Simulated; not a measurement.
Relaxation of fac-Cr(formylacetonate)3 (C₁₂H₁₅CrO₆) with UKS PBE-D4/def2-SVP.

```sh
$ dft run in.yaml --threads 2 --pin off --events-out ev --progress --plain --max-ram 22528MiB --backend cuda --devices 0, --max-vram 18GiB
```

```yaml
crystal:
  periodic: [false, false, false]
  atoms:
    - {symbol: Cr, position_ang: [-0.366740, -0.363640, 0.366890]}
    - {symbol: O, position_ang: [-0.378140, -0.348600, 2.331630]}
    - {symbol: C, position_ang: [0.623850, -0.362260, 3.087900]}
    - {symbol: C, position_ang: [1.961900, -0.361020, 2.707850]}
    - {symbol: C, position_ang: [2.382320, -0.350130, 1.369070]}
    - {symbol: C, position_ang: [3.863750, -0.342860, 1.066020]}
    - {symbol: O, position_ang: [1.601400, -0.345050, 0.381500]}
    - {symbol: H, position_ang: [0.411710, -0.373830, 4.167870]}
    - {symbol: H, position_ang: [2.710230, -0.367390, 3.484290]}
    - {symbol: H, position_ang: [4.110110, -1.218270, 0.467560]}
    - {symbol: H, position_ang: [4.458520, -0.343690, 1.973110]}
    - {symbol: H, position_ang: [4.102340, 0.537600, 0.472420]}
    - {symbol: O, position_ang: [-2.331100, -0.379730, 0.356230]}
    - {symbol: C, position_ang: [-3.089900, 0.620480, 0.364460]}
    - {symbol: C, position_ang: [-2.713420, 1.959160, 0.360040]}
    - {symbol: C, position_ang: [-1.375430, 2.382740, 0.350110]}
    - {symbol: C, position_ang: [-1.075680, 3.864900, 0.344080]}
    - {symbol: O, position_ang: [-0.386000, 1.604330, 0.346200]}
    - {symbol: H, position_ang: [-4.169160, 0.406230, 0.376900]}
    - {symbol: H, position_ang: [-3.491780, 2.705220, 0.364580]}
    - {symbol: H, position_ang: [-0.505780, 4.116710, 1.236970]}
    - {symbol: H, position_ang: [-1.983690, 4.457420, 0.314320]}
    - {symbol: H, position_ang: [-0.454690, 4.100400, -0.518000]}
    - {symbol: O, position_ang: [-0.350690, -2.328040, 0.386260]}
    - {symbol: C, position_ang: [-0.358820, -3.088610, -0.612370]}
    - {symbol: C, position_ang: [-0.358680, -2.714550, -1.951740]}
    - {symbol: C, position_ang: [-0.353630, -1.377310, -2.377780]}
    - {symbol: C, position_ang: [-0.350320, -1.080640, -3.860580]}
    - {symbol: O, position_ang: [-0.351850, -0.385950, -1.601550]}
    - {symbol: H, position_ang: [-0.367340, -4.167690, -0.395420]}
    - {symbol: H, position_ang: [-0.361460, -3.494190, -2.696550]}
    - {symbol: H, position_ang: [-1.235660, -0.498070, -4.109610]}
    - {symbol: H, position_ang: [-0.336200, -1.990280, -4.451290]}
    - {symbol: H, position_ang: [0.520050, -0.473390, -4.101390]}
basis:
  gaussian: {orbitals: def2-SVP}
magnetization: {spin_polarized: true, initial_magnetization: 3}
hamiltonian: {xc: pbe, dispersion: d4}
scf: {lower_state_search: "off"}
output: {orbitals: {seedname: orbitals}}
relax: {f_tol: 0.03, max_steps: 70}
```

Run time 20 s (2 threads of AMD EPYC 7R13 on a shared host and a share (18 GiB) of an NVIDIA H100 80GB HBM3).

Positions (Å) and forces (eV/Å) at steps 1, 2, 3, 4, 5 of 5:

```xyz
34
step=1 energy=-53341.4421 eV
Cr   -0.367   -0.364    0.367    0.036    0.029   -0.032
O    -0.378   -0.349    2.332   -1.250    0.040   -0.703
C     0.624   -0.362    3.088    0.594    0.001    0.301
C     1.962   -0.361    2.708    0.032   -0.008   -0.001
C     2.382   -0.350    1.369    0.763    0.008    0.549
C     3.864   -0.343    1.066   -0.704   -0.009    0.123
O     1.601   -0.345    0.382   -0.660   -0.033   -1.170
H     0.412   -0.374    4.168   -0.157   -0.002    0.515
H     2.710   -0.367    3.484    0.469   -0.009    0.537
H     4.110   -1.218    0.468    0.173   -0.529   -0.411
H     4.459   -0.344    1.973    0.417    0.002    0.550
H     4.102    0.538    0.472    0.173    0.540   -0.410
O    -2.331   -0.380    0.356    0.703   -1.248   -0.039
C    -3.090    0.620    0.364   -0.299    0.584    0.013
C    -2.713    1.959    0.360    0.019    0.040    0.004
C    -1.375    2.383    0.350   -0.559    0.768   -0.016
C    -1.076    3.865    0.344   -0.120   -0.708    0.002
O    -0.386    1.604    0.346    1.173   -0.662    0.038
H    -4.169    0.406    0.377   -0.523   -0.164   -0.002
H    -3.492    2.705    0.365   -0.542    0.475    0.006
H    -0.506    4.117    1.237    0.392    0.179    0.542
H    -1.984    4.457    0.314   -0.552    0.418   -0.018
H    -0.455    4.100   -0.518    0.425    0.170   -0.527
O    -0.351   -2.328    0.386    0.038    0.713    1.253
C    -0.359   -3.089   -0.612   -0.013   -0.316   -0.586
C    -0.359   -2.715   -1.952   -0.001    0.018   -0.040
C    -0.354   -1.377   -2.378    0.011   -0.551   -0.764
C    -0.350   -1.081   -3.861   -0.005   -0.124    0.707
O    -0.352   -0.386   -1.602   -0.039    1.165    0.659
H    -0.367   -4.168   -0.395    0.004   -0.513    0.159
H    -0.361   -3.494   -2.697   -0.007   -0.541   -0.472
H    -1.236   -0.498   -4.110   -0.537    0.401   -0.177
H    -0.336   -1.990   -4.451    0.010   -0.551   -0.415
H     0.520   -0.473   -4.101    0.534    0.419   -0.174
34
step=2 energy=-53341.6472 eV
Cr   -0.369   -0.367    0.370    0.025    0.023   -0.023
O    -0.407   -0.340    2.333   -0.386    0.023   -0.150
C     0.608   -0.352    3.096    0.236   -0.007    0.058
C     1.957   -0.357    2.718   -0.012   -0.002   -0.039
C     2.382   -0.353    1.370    0.277    0.008    0.237
C     3.862   -0.344    1.051   -0.284   -0.008    0.065
O     1.597   -0.354    0.368   -0.200   -0.016   -0.391
H     0.388   -0.357    4.186   -0.065    0.005    0.117
H     2.711   -0.363    3.508    0.116    0.000    0.145
H     4.107   -1.230    0.441    0.051   -0.142   -0.119
H     4.481   -0.340    1.959    0.131    0.001    0.134
H     4.096    0.544    0.439    0.048    0.143   -0.117
O    -2.332   -0.409    0.348    0.147   -0.384   -0.012
C    -3.098    0.604    0.358   -0.059    0.232   -0.027
C    -2.723    1.954    0.357    0.046   -0.009    0.007
C    -1.376    2.382    0.352   -0.241    0.279    0.004
C    -1.060    3.862    0.345   -0.063   -0.287   -0.002
O    -0.372    1.599    0.355    0.392   -0.200    0.014
H    -4.187    0.382    0.360   -0.118   -0.068    0.008
H    -3.515    2.706    0.360   -0.146    0.117    0.000
H    -0.479    4.114    1.248    0.114    0.052    0.146
H    -1.969    4.479    0.311   -0.134    0.132   -0.005
H    -0.422    4.094   -0.525    0.121    0.048   -0.140
O    -0.343   -2.329    0.415    0.014    0.151    0.386
C    -0.352   -3.097   -0.596    0.023   -0.064   -0.233
C    -0.356   -2.724   -1.947   -0.009    0.045    0.010
C    -0.356   -1.377   -2.378    0.003   -0.238   -0.279
C    -0.351   -1.065   -3.858   -0.003   -0.065    0.286
O    -0.361   -0.373   -1.597   -0.017    0.388    0.201
H    -0.350   -4.186   -0.372   -0.006   -0.115    0.065
H    -0.358   -3.517   -2.698    0.000   -0.146   -0.117
H    -1.247   -0.471   -4.107   -0.144    0.117   -0.052
H    -0.332   -1.976   -4.474    0.003   -0.134   -0.131
H     0.527   -0.440   -4.095    0.142    0.120   -0.049
34
step=3 energy=-53341.6698 eV
Cr   -0.371   -0.370    0.372    0.026    0.021   -0.026
O    -0.426   -0.332    2.334   -0.037   -0.005    0.028
C     0.596   -0.342    3.097    0.051    0.031   -0.006
C     1.949   -0.351    2.718   -0.012   -0.002   -0.034
C     2.378   -0.354    1.368    0.044   -0.010    0.056
C     3.853   -0.349    1.040   -0.040    0.002    0.014
O     1.593   -0.362    0.358   -0.016    0.000   -0.036
H     0.373   -0.334    4.190   -0.010   -0.009   -0.013
H     2.705   -0.351    3.515   -0.008   -0.001   -0.003
H     4.095   -1.240    0.426   -0.001    0.005    0.001
H     4.490   -0.340    1.944    0.000   -0.001   -0.012
H     4.085    0.539    0.416    0.001   -0.005    0.001
O    -2.333   -0.429    0.339   -0.030   -0.035   -0.030
C    -3.098    0.592    0.340    0.008    0.051    0.101
C    -2.723    1.945    0.350    0.035   -0.013   -0.026
C    -1.373    2.377    0.355   -0.058    0.043   -0.030
C    -1.049    3.854    0.349   -0.014   -0.040    0.015
O    -0.362    1.594    0.362    0.037   -0.016    0.011
H    -4.191    0.366    0.350    0.012   -0.010   -0.041
H    -3.521    2.699    0.349    0.003   -0.008   -0.001
H    -0.463    4.102    1.257    0.001    0.003   -0.005
H    -1.953    4.488    0.311    0.012    0.000    0.002
H    -0.400    4.082   -0.521   -0.003   -0.003    0.005
O    -0.333   -2.331    0.434    0.027   -0.030    0.035
C    -0.336   -3.098   -0.585   -0.088    0.008   -0.051
C    -0.349   -2.724   -1.940    0.026    0.034    0.013
C    -0.358   -1.375   -2.373    0.015   -0.057   -0.045
C    -0.355   -1.053   -3.850   -0.009   -0.014    0.040
O    -0.368   -0.363   -1.592   -0.005    0.037    0.017
H    -0.340   -4.190   -0.358    0.035    0.012    0.010
H    -0.348   -3.523   -2.692    0.001    0.002    0.008
H    -1.257   -0.454   -4.095    0.005    0.000   -0.001
H    -0.333   -1.959   -4.484   -0.002    0.013    0.001
H     0.522   -0.416   -4.083   -0.005   -0.003    0.002
34
step=4 energy=-53341.6697 eV rejected
Cr   -0.372   -0.370    0.373    0.022    0.018   -0.023
O    -0.426   -0.332    2.335   -0.037   -0.005    0.024
C     0.596   -0.340    3.097    0.052    0.029   -0.005
C     1.949   -0.348    2.718   -0.011   -0.004   -0.038
C     2.378   -0.353    1.368    0.033    0.016    0.062
C     3.853   -0.350    1.040   -0.036   -0.002    0.016
O     1.592   -0.362    0.359   -0.011   -0.003   -0.036
H     0.373   -0.332    4.191   -0.009   -0.007   -0.013
H     2.704   -0.347    3.515   -0.007   -0.002   -0.001
H     4.088   -1.241    0.423    0.022    0.005    0.007
H     4.490   -0.344    1.943   -0.001   -0.023   -0.010
H     4.092    0.539    0.420   -0.021    0.001   -0.012
O    -2.334   -0.429    0.339   -0.027   -0.034   -0.028
C    -3.098    0.591    0.339    0.008    0.051    0.099
C    -2.722    1.945    0.348    0.039   -0.012   -0.025
C    -1.373    2.377    0.354   -0.063    0.031   -0.036
C    -1.049    3.853    0.349   -0.013   -0.037    0.014
O    -0.362    1.594    0.363    0.036   -0.011    0.011
H    -4.191    0.366    0.348    0.011   -0.009   -0.040
H    -3.521    2.699    0.346    0.001   -0.007    0.000
H    -0.458    4.099    1.256   -0.001    0.010   -0.003
H    -1.954    4.487    0.316    0.010    0.001    0.010
H    -0.404    4.085   -0.523    0.002   -0.011    0.001
O    -0.334   -2.332    0.434    0.025   -0.027    0.035
C    -0.335   -3.098   -0.586   -0.084    0.007   -0.051
C    -0.347   -2.724   -1.939    0.022    0.038    0.012
C    -0.358   -1.375   -2.373    0.035   -0.062   -0.033
C    -0.356   -1.052   -3.850   -0.013   -0.014    0.037
O    -0.368   -0.363   -1.591   -0.008    0.037    0.011
H    -0.338   -4.190   -0.359    0.035    0.011    0.009
H    -0.345   -3.523   -2.693    0.000    0.001    0.007
H    -1.256   -0.450   -4.090    0.004   -0.004   -0.016
H    -0.337   -1.958   -4.483   -0.016    0.011    0.000
H     0.523   -0.419   -4.088    0.000    0.006    0.016
34
step=5 energy=-53341.6708 eV
Cr   -0.371   -0.370    0.372    0.021    0.016   -0.020
O    -0.427   -0.332    2.335   -0.016    0.002    0.024
C     0.596   -0.340    3.096    0.015    0.008   -0.007
C     1.949   -0.351    2.718   -0.005    0.004   -0.018
C     2.378   -0.354    1.368    0.017   -0.002    0.018
C     3.853   -0.349    1.040   -0.020   -0.002    0.005
O     1.593   -0.362    0.358   -0.003   -0.001   -0.013
H     0.373   -0.334    4.190   -0.004   -0.002   -0.010
H     2.704   -0.351    3.515   -0.008    0.000   -0.004
H     4.095   -1.240    0.426   -0.002    0.004    0.001
H     4.490   -0.340    1.943    0.000   -0.001   -0.007
H     4.085    0.539    0.416   -0.002   -0.005    0.002
O    -2.334   -0.429    0.338   -0.026   -0.016   -0.001
C    -3.098    0.592    0.344    0.008    0.015    0.020
C    -2.722    1.945    0.349    0.019   -0.005   -0.001
C    -1.373    2.377    0.353   -0.018    0.017   -0.007
C    -1.049    3.853    0.349   -0.005   -0.020   -0.001
O    -0.362    1.594    0.362    0.013   -0.003    0.005
H    -4.191    0.366    0.348    0.010   -0.004   -0.015
H    -3.521    2.699    0.349    0.004   -0.008   -0.001
H    -0.462    4.102    1.257    0.000   -0.003   -0.004
H    -1.953    4.488    0.312    0.007    0.000    0.002
H    -0.400    4.081   -0.521   -0.003   -0.001    0.006
O    -0.332   -2.332    0.434    0.002   -0.025    0.016
C    -0.339   -3.097   -0.586   -0.017    0.007   -0.016
C    -0.348   -2.723   -1.939    0.001    0.019    0.005
C    -0.357   -1.375   -2.374    0.004   -0.018   -0.018
C    -0.356   -1.053   -3.850    0.001   -0.005    0.020
O    -0.368   -0.362   -1.592   -0.002    0.013    0.003
H    -0.338   -4.190   -0.358    0.013    0.010    0.004
H    -0.347   -3.523   -2.692    0.001    0.004    0.008
H    -1.257   -0.454   -4.095    0.004   -0.001    0.003
H    -0.333   -1.958   -4.484   -0.002    0.008    0.000
H     0.522   -0.416   -4.083   -0.006   -0.003    0.001
```
